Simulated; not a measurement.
Species: Mn V. Configuration: [Ar] 3d3. Calculated with a radial shooting solver on a logarithmic mesh with Libxc functionals: scalar-relativistic Kohn-Sham, OLYP, spin-unpolarised, spherical densities, finite nucleus; Fermi nuclear charge, rms radius 3.7057 fm.

Unscreened Slater integrals over Kohn-Sham orbitals (hartree). Empty in this configuration: 4s.

integral,value
"F0(3d,3d)",0.94778
"F2(3d,3d)",0.45269
"F4(3d,3d)",0.28462
"F0(3d,3p)",0.98774
"F2(3d,3p)",0.47779
"G1(3d,3p)",0.58862
"G3(3d,3p)",0.36164
"F0(3d,3s)",1.0073
"G2(3d,3s)",0.45221
"F0(3d,2p)",1.2925
"F2(3d,2p)",0.25566
"G1(3d,2p)",0.19020
"G3(3d,2p)",0.10796
"F0(3d,4s)",0.50879
"G2(3d,4s)",0.058816
"F0(3p,3p)",1.0386
"F2(3p,3p)",0.52387
"F0(3p,3s)",1.0594
"G1(3p,3s)",0.70522
"F0(3p,2p)",1.4055
"F2(3p,2p)",0.28257
"G0(3p,2p)",0.11054
"G2(3p,2p)",0.11572
"F0(3p,4s)",0.51590
"G1(3p,4s)",0.040733
"F0(3s,3s)",1.0821
"F0(3s,2p)",1.4360
"G1(3s,2p)",0.11930
"F0(3s,4s)",0.51844
"G0(3s,4s)",0.029543
"F0(2p,2p)",3.7009
"F2(2p,2p)",1.7416
"F0(2p,4s)",0.56610
"G1(2p,4s)",0.016734
"F0(4s,4s)",0.41061

Derived for the open shells (J is the average intra-shell exchange parameter used in DFT+U). 3d: Racah B = F2/49 - 5 F4/441 = 0.006012 hartree, C = 35 F4/441 = 0.02259 hartree, C/B = 3.76, F4/F2 = 0.629, J = (F2 + F4)/14 = 0.05266 hartree.

Timing: the run behind this needed 0.1 s (wall time) on one thread (processor not recorded).
